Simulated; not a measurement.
Reactions of CH₆BFOSi (`B[SiH](F)OC`).

Calculated with an electronic-structure code (gas phase, PBE0-D4/def2-TZVP geometries, no zero-point term in ΔE). CCSD(T)/CBS adds triple-zeta CCSD(T) − MP2 to the extrapolated MP2 energy (def2 sets, frozen cores). This one scheme is used for every species. Functionals use def2-TZVPP. B3LYP here is the variant with VWN-RPA as its local correlation; programs differ in this. def2 core potentials past Kr. For In, Sn outer-core shells are correlated without core-valence functions, which leaves a few kJ/mol of doubt a bond. Each species was taken in one conformer, which may not be the lowest. Close contacts that the SMILES don't draw, and that count in the energies: S···B 2.09 Å in `B[SiH](F)[S][InH2]`.

```json
{"reaction": "`B[SiH](F)OC` + `N=CC[SiH2][SiH3]` → `B[SiH](F)CC=N` + `CO[SiH2][SiH3]`", "CCSD(T)/CBS(def2) (kJ/mol)": "?"}
{"reaction": "`B[SiH](F)OC` + CH₃OH → `CO[SiH](F)OC` + BH₃", "CCSD(T)/CBS(def2) (kJ/mol)": "?"}
{"reaction": "`B[SiH](F)OC` → `BOC` + `F[SiH]`", "CCSD(T)/CBS(def2) (kJ/mol)": "137"}
{"reaction": "`B[SiH](F)OC` + HCl → `B[SiH](F)Cl` + CH₃OH", "CCSD(T)/CBS(def2) (kJ/mol)": "4"}
{"reaction": "`B[SiH](F)OC` + `CSC(O)=S` → `COC(=S)SC` + `B[SiH](O)F`", "CCSD(T)/CBS(def2) (kJ/mol)": "-10"}
{"reaction": "`B[SiH](F)OC` + `B1CCN1` → `BC1BNC1` + `CO[SiH2]F`", "CCSD(T)/CBS(def2) (kJ/mol)": "?"}
{"reaction": "`B[SiH](F)OC` + `N=C=O` → `CO[SiH](F)N=C=O` + BH₃", "CCSD(T)/CBS(def2) (kJ/mol)": "-137"}
{"reaction": "`B[SiH](F)OC` + `[SH][InH2]` → `B[SiH](F)[S][InH2]` + CH₃OH", "CCSD(T)/CBS(def2) (kJ/mol)": "-7"}
{"reaction": "`B[SiH](F)OC` + `[OH][SnH2][F]` → `[BH2][SnH]([OH])[F]` + `CO[SiH2]F`", "CCSD(T)/CBS(def2) (kJ/mol)": "-27"}
{"reaction": "`B[SiH](F)OC` + CH₃NH₂ → `CN[SiH](F)OC` + BH₃", "CCSD(T)/CBS(def2) (kJ/mol)": "-102"}
```

(1) Fill in the missing values. (Estimate.)

Largest T1 diagnostic: 0.018, for `N=C=O`.

Answers

(1) The program gave: `B[SiH](F)OC` + `N=CC[SiH2][SiH3]` → `B[SiH](F)CC=N` + `CO[SiH2][SiH3]`: +19.9 kJ/mol; `B[SiH](F)OC` + CH₃OH → `CO[SiH](F)OC` + BH₃: -147.1 kJ/mol; `B[SiH](F)OC` + `B1CCN1` → `BC1BNC1` + `CO[SiH2]F`: -62.8 kJ/mol.

Wall-clock times of runs on species here (2 to 14 atoms): PBE0-D4/def2-TZVPP single point (25 runs), 0.2 to 27 s each on 2 to 4 threads, plus one NVIDIA H100 GPU for 4 of the runs; PBE0-D4/def2-TZVP vibrational analysis (19 runs), 1.5 s to 3.6 min each on 2 to 4 threads, plus one NVIDIA H100 GPU for one of the runs. They ran on various AMD EPYC, Arm Neoverse and Intel Xeon processors (where recorded). Some hosts and some GPUs were shared with other jobs. The program was a development build.
